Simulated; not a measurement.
Reactions of `FC(Cl)=C[SiH3]`.

Computed with an electronic-structure code on PBE0-D4/def2-TZVP structures; ΔE is electronic, products minus reactants. CCSD(T)/CBS adds triple-zeta CCSD(T) − MP2 to the extrapolated MP2 energy (def2 sets, frozen cores). This one scheme is used for every species. Double bonds are as drawn, so ΔE can hold a change between cis and trans. Functionals use def2-TZVPP. B3LYP here is the variant with VWN-RPA as its local correlation; programs differ in this. For Br outer-core shells are correlated without core-valence functions, which leaves a few kJ/mol of doubt a bond. Scalar relativity is left out up to krypton. One conformer a species, not always the lowest.

```csv
reaction,ωB97M-V (kcal/mol),B2PLYP (kcal/mol),B3LYP-D4 (kcal/mol),CCSD(T)/CBS(def2) (kcal/mol)
`F/C(Cl)=C\[SiH3]` → `F[C@H]1C[Si@@H]1Cl`,-20.0,-17.5,-16.7,-19.3
`F/C(Cl)=C\[SiH3]` + `OPS` → `OP([SiH3])S` + `C=C(F)Cl`,-0.5,0.0,-1.3,-0.6
`F/C(Cl)=C\[SiH3]` + H–F → `F/C=C(\F)Cl` + SiH₄,25.2,25.2,24.3,28.3
`F/C(Cl)=C\[SiH3]` + H₂O → `O/C=C(/F)Cl` + SiH₄,19.4,19.1,18.3,21.5
`F/C(Cl)=C\[SiH3]` → `C=C(F)Cl` + `[SiH2]`,56.9,57.0,56.9,57.9
`F/C(Cl)=C\[SiH3]` + `O[CH2][AlH][Cl]` → `[SiH3]O[CH2][AlH][Cl]` + `C=C(F)Cl`,-21.3,-21.1,-21.0,-21.6
`F/C(Cl)=C\[SiH3]` + H₂ → `F/C=C/[SiH3]` + HCl,-19.0,-19.9,-18.6,-19.9
`F/C(Cl)=C\[SiH3]` + H₂O → `O/C(Cl)=C/[SiH3]` + H–F,-4.4,-4.3,-4.4,-5.5
`F/C(Cl)=C\[SiH3]` + H₂S → `F/C(S)=C\[SiH3]` + HCl,-3.9,-4.0,-4.3,-4.5
`F/C(Cl)=C\[SiH3]` + `[CH3][AlH][Br]` → `[CH3][Al]([SiH3])[Br]` + `C=C(F)Cl`,0.9,0.0,-0.7,-0.7
```

Largest T1 diagnostic: 0.014, for `OP([SiH3])S`.

Wall-clock times of runs on species here (2 to 11 atoms): PBE0-D4/def2-TZVPP single point (21 runs), 0.05 to 3.5 s each; B97M-V/def2-TZVPP single point (16 runs), 0.15 to 12 s each; PBE0-D4/def2-TZVP relaxation (21 runs), 0.15 to 93 s each; PBE0-D4/def2-TZVP vibrational analysis (16 runs), 0.15 s to 2.9 min each. They ran on 2 to 4 threads of various AMD EPYC, Arm Neoverse and Intel Xeon processors (where recorded). Some hosts were shared with other jobs. The program was a development build.
